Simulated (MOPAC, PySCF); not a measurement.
Bond stretch in LiCl, singlet.

Levels: PM6, restricted, heats of formation (MOPAC); RKS-LDA (SVWN5)/6-31G* = restricted LDA (SVWN5)/6-31G*, spherical d in PySCF; UHF/STO-3G = unrestricted Hartree-Fock/STO-3G in PySCF 2.14.0; UCCSD(T) = CCSD(T) on UHF/aug-cc-pVDZ, 5 core orbitals frozen run with PySCF 2.14.0.

Energies relative to the lowest point of each curve near equilibrium, in kcal/mol; the last columns give the difference from UCCSD(T):

```json
[
 {"R / Å": "1.49", "PM6": "69.8", "RKS-LDA (SVWN5)/6-31G*": "69.8", "UHF/STO-3G": "64.2", "UCCSD(T)": "73.7", "PM6 − UCCSD(T)": "-4.0", "RKS-LDA (SVWN5)/6-31G* − UCCSD(T)": "-3.9", "UHF/STO-3G − UCCSD(T)": "-9.5"},
 {"R / Å": "1.60", "PM6": "38.0", "RKS-LDA (SVWN5)/6-31G*": "37.0", "UHF/STO-3G": "29.8", "UCCSD(T)": "39.4", "PM6 − UCCSD(T)": "-1.5", "RKS-LDA (SVWN5)/6-31G* − UCCSD(T)": "-2.4", "UHF/STO-3G − UCCSD(T)": "-9.7"},
 {"R / Å": "1.71", "PM6": "18.4", "RKS-LDA (SVWN5)/6-31G*": "17.5", "UHF/STO-3G": "11.1", "UCCSD(T)": "18.7", "PM6 − UCCSD(T)": "-0.3", "RKS-LDA (SVWN5)/6-31G* − UCCSD(T)": "-1.2", "UHF/STO-3G − UCCSD(T)": "-7.6"},
 {"R / Å": "1.83", "PM6": "6.5", "RKS-LDA (SVWN5)/6-31G*": "5.9", "UHF/STO-3G": "1.9", "UCCSD(T)": "6.3", "PM6 − UCCSD(T)": "0.2", "RKS-LDA (SVWN5)/6-31G* − UCCSD(T)": "-0.4", "UHF/STO-3G − UCCSD(T)": "-4.4"},
 {"R / Å": "1.88", "PM6": "3.6", "RKS-LDA (SVWN5)/6-31G*": "3.2", "UHF/STO-3G": "0.4", "UCCSD(T)": "3.4", "PM6 − UCCSD(T)": "0.2", "RKS-LDA (SVWN5)/6-31G* − UCCSD(T)": "-0.2", "UHF/STO-3G − UCCSD(T)": "-3.0"},
 {"R / Å": "1.96", "PM6": "0.9", "RKS-LDA (SVWN5)/6-31G*": "0.7", "UHF/STO-3G": "0.0", "UCCSD(T)": "0.8", "PM6 − UCCSD(T)": "0.1", "RKS-LDA (SVWN5)/6-31G* − UCCSD(T)": "-0.1", "UHF/STO-3G − UCCSD(T)": "-0.8"},
 {"R / Å": "2.01", "PM6": "0.1", "RKS-LDA (SVWN5)/6-31G*": "0.0", "UHF/STO-3G": "0.7", "UCCSD(T)": "0.1", "PM6 − UCCSD(T)": "0.0", "RKS-LDA (SVWN5)/6-31G* − UCCSD(T)": "-0.1", "UHF/STO-3G − UCCSD(T)": "0.7"},
 {"R / Å": "2.07", "PM6": "0.0", "RKS-LDA (SVWN5)/6-31G*": "0.0", "UHF/STO-3G": "2.4", "UCCSD(T)": "0.0", "PM6 − UCCSD(T)": "0.0", "RKS-LDA (SVWN5)/6-31G* − UCCSD(T)": "0.0", "UHF/STO-3G − UCCSD(T)": "2.4"},
 {"R / Å": "2.15", "PM6": "0.8", "RKS-LDA (SVWN5)/6-31G*": "0.9", "UHF/STO-3G": "5.6", "UCCSD(T)": "0.8", "PM6 − UCCSD(T)": "0.0", "RKS-LDA (SVWN5)/6-31G* − UCCSD(T)": "0.1", "UHF/STO-3G − UCCSD(T)": "4.8"},
 {"R / Å": "2.23", "PM6": "2.6", "RKS-LDA (SVWN5)/6-31G*": "2.7", "UHF/STO-3G": "9.7", "UCCSD(T)": "2.4", "PM6 − UCCSD(T)": "0.2", "RKS-LDA (SVWN5)/6-31G* − UCCSD(T)": "0.4", "UHF/STO-3G − UCCSD(T)": "7.3"},
 {"R / Å": "2.32", "PM6": "5.2", "RKS-LDA (SVWN5)/6-31G*": "5.4", "UHF/STO-3G": "14.9", "UCCSD(T)": "4.7", "PM6 − UCCSD(T)": "0.5", "RKS-LDA (SVWN5)/6-31G* − UCCSD(T)": "0.7", "UHF/STO-3G − UCCSD(T)": "10.2"},
 {"R / Å": "2.51", "PM6": "12.4", "RKS-LDA (SVWN5)/6-31G*": "12.6", "UHF/STO-3G": "27.3", "UCCSD(T)": "11.2", "PM6 − UCCSD(T)": "1.3", "RKS-LDA (SVWN5)/6-31G* − UCCSD(T)": "1.4", "UHF/STO-3G − UCCSD(T)": "16.2"},
 {"R / Å": "2.73", "PM6": "21.8", "RKS-LDA (SVWN5)/6-31G*": "21.8", "UHF/STO-3G": "42.6", "UCCSD(T)": "19.8", "PM6 − UCCSD(T)": "2.1", "RKS-LDA (SVWN5)/6-31G* − UCCSD(T)": "2.1", "UHF/STO-3G − UCCSD(T)": "22.8"},
 {"R / Å": "3.02", "PM6": "33.7", "RKS-LDA (SVWN5)/6-31G*": "33.9", "UHF/STO-3G": "62.4", "UCCSD(T)": "31.2", "PM6 − UCCSD(T)": "2.5", "RKS-LDA (SVWN5)/6-31G* − UCCSD(T)": "2.7", "UHF/STO-3G − UCCSD(T)": "31.2"},
 {"R / Å": "3.33", "PM6": "44.4", "RKS-LDA (SVWN5)/6-31G*": "45.5", "UHF/STO-3G": "74.7", "UCCSD(T)": "42.4", "PM6 − UCCSD(T)": "2.0", "RKS-LDA (SVWN5)/6-31G* − UCCSD(T)": "3.1", "UHF/STO-3G − UCCSD(T)": "32.3"},
 {"R / Å": "3.65", "PM6": "53.2", "RKS-LDA (SVWN5)/6-31G*": "55.7", "UHF/STO-3G": "80.0", "UCCSD(T)": "52.6", "PM6 − UCCSD(T)": "0.6", "RKS-LDA (SVWN5)/6-31G* − UCCSD(T)": "3.1", "UHF/STO-3G − UCCSD(T)": "27.4"},
 {"R / Å": "4.06", "PM6": "62.0", "RKS-LDA (SVWN5)/6-31G*": "66.2", "UHF/STO-3G": "82.7", "UCCSD(T)": "63.6", "PM6 − UCCSD(T)": "-1.6", "RKS-LDA (SVWN5)/6-31G* − UCCSD(T)": "2.6", "UHF/STO-3G − UCCSD(T)": "19.1"},
 {"R / Å": "4.46", "PM6": "68.9", "RKS-LDA (SVWN5)/6-31G*": "73.8", "UHF/STO-3G": "83.7", "UCCSD(T)": "72.4", "PM6 − UCCSD(T)": "-3.5", "RKS-LDA (SVWN5)/6-31G* − UCCSD(T)": "1.4", "UHF/STO-3G − UCCSD(T)": "11.4"},
 {"R / Å": "4.95", "PM6": "75.6", "RKS-LDA (SVWN5)/6-31G*": "80.5", "UHF/STO-3G": "84.2", "UCCSD(T)": "81.0", "PM6 − UCCSD(T)": "-5.4", "RKS-LDA (SVWN5)/6-31G* − UCCSD(T)": "-0.5", "UHF/STO-3G − UCCSD(T)": "3.2"},
 {"R / Å": "5.49", "PM6": "81.7", "RKS-LDA (SVWN5)/6-31G*": "85.5", "UHF/STO-3G": "84.3", "UCCSD(T)": "—", "PM6 − UCCSD(T)": "—", "RKS-LDA (SVWN5)/6-31G* − UCCSD(T)": "—", "UHF/STO-3G − UCCSD(T)": "—"},
 {"R / Å": "6.03", "PM6": "86.8", "RKS-LDA (SVWN5)/6-31G*": "—", "UHF/STO-3G": "84.4", "UCCSD(T)": "—", "PM6 − UCCSD(T)": "—", "RKS-LDA (SVWN5)/6-31G* − UCCSD(T)": "—", "UHF/STO-3G − UCCSD(T)": "—"},
 {"R / Å": "6.98", "PM6": "93.8", "RKS-LDA (SVWN5)/6-31G*": "—", "UHF/STO-3G": "84.4", "UCCSD(T)": "—", "PM6 − UCCSD(T)": "—", "RKS-LDA (SVWN5)/6-31G* − UCCSD(T)": "—", "UHF/STO-3G − UCCSD(T)": "—"},
 {"R / Å": "7.99", "PM6": "99.6", "RKS-LDA (SVWN5)/6-31G*": "—", "UHF/STO-3G": "84.4", "UCCSD(T)": "—", "PM6 − UCCSD(T)": "—", "RKS-LDA (SVWN5)/6-31G* − UCCSD(T)": "—", "UHF/STO-3G − UCCSD(T)": "—"}
]
```

PM6 is furthest from UCCSD(T) at 4.95 (-5.4 kcal/mol, below); its mean absolute difference over the points is 1.4 kcal/mol.

RKS-LDA (SVWN5)/6-31G* is furthest from UCCSD(T) at 1.49 (-3.9 kcal/mol, below); its mean absolute difference over the points is 1.4 kcal/mol.

UHF/STO-3G is furthest from UCCSD(T) at 3.33 (32.3 kcal/mol, above); its mean absolute difference over the points is 11.8 kcal/mol.

A dash means that the run gave no value there, or that the column was ended at a point which the program doubted or which failed a test of continuity chosen for this set; such a test can also cut sound points.

The restricted form behind PM6, RKS-LDA (SVWN5)/6-31G* keeps the bonding electrons paired and can't separate into open-shell fragments. The unrestricted determinant behind UHF/STO-3G is spin-contaminated at 3.02 to 7.99 Å (<S²> up to 1.0, against 0.00 for a pure singlet). The unrestricted determinant behind UCCSD(T) is spin-contaminated at 5.49 to 7.99 Å (<S²> up to 1.0, against 0.00 for a pure singlet).
